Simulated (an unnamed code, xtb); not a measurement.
One start, two levels: SiH(Me)3 (intended: SMILES C[SiH](C)C), torsions set: C2-Si1-C3-H9 = 180 deg, C2-Si1-C4-H12 = 120 deg.

```xyz
14

Si    -0.0723     0.3870     0.3373
C     -1.4780    -0.8836     0.5197
C     -0.0713     1.0917    -1.4298
C      1.5959    -0.4580     0.6917
H     -0.2781     1.4872     1.2993
H     -1.3551    -1.7180    -0.1657
H     -1.5114    -1.2917     1.5260
H     -2.4453    -0.4335     0.3172
H      0.7220     1.8212    -1.5641
H      0.0736     0.3124    -2.1745
H     -1.0112     1.5861    -1.6568
H      2.2621    -0.4045    -0.1654
H      1.4634    -1.5075     0.9370
H      2.1056     0.0112     1.5286
```
Charge 0, spin multiplicity 1.

With GFN2-xTB (xtb 6.7.1) the first stationary point (first-order saddle, 114i cm⁻¹; Cs, probably held by the symmetry of the start) lies 0.02 kcal/mol below the start; after following the imaginary mode down by a further 0.73 kcal/mol, the intended bonds are there; point group C3v.

Q: What does PBE0/def2-TZVP, restricted (unnamed code) give from the same start?

A: The same connectivity: the first stationary point (minimum) lies 2.17 kcal/mol below the start; the intended bonds are there; point group C3v.
Distances (Å): Si1–C2 1.875, Si1–C3 1.875, Si1–C4 1.875, Si1–H5 1.495, C2–H6 1.094, C2–H7 1.093, C2–H8 1.093, C3–H9 1.093, C3–H10 1.094, C3–H11 1.093, C4–H12 1.094, C4–H13 1.093, C4–H14 1.093; angles (°): C2–Si1–C3 110.4, C2–Si1–C4 110.4, C2–Si1–H5 108.5, C3–Si1–C4 110.4, C3–Si1–H5 108.5, C4–Si1–H5 108.5, Si1–C2–H6 111.0, Si1–C2–H7 111.2, Si1–C2–H8 111.1, H6–C2–H7 107.8, H6–C2–H8 107.8, H7–C2–H8 107.8, Si1–C3–H9 111.2, Si1–C3–H10 110.9 (the first ones only).  Bonds are judged by distance (1.2 times the sum of covalent radii, 1.32 for bridging hydrogen, 1.5 where pieces are held stiffly; atoms across a flat four-ring of two O, N, S or halogen bridges, and doubly bridged s-block atoms, are not joined).
